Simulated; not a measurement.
The gradient vanishes at this geometry of Al2H3N.

```xyz
6

Al     0.8230     0.1581    -0.0169
N      2.4458    -0.1297     0.1038
Al    -1.7228     0.0235    -0.0555
H      3.4493    -0.0206     0.1037
H     -2.5601     1.3288    -0.4202
H     -2.4352    -1.3600     0.2851
```
Charge 0, spin multiplicity 1.

Question: Minimum or saddle, according to PBE-D3(BJ)/def2-TZVP, restricted?

Answer: Minimum. Modes (cm⁻¹): 54, 57, 292, 329, 372, 409, 531, 732, 1046, 1872, 1894, 3637. The finite-difference Hessian keeps the D3 coordination weights fixed. Another start of this set ends 218.5 kJ/mol lower at this level ([Al][NH][AlH2]; Cs).
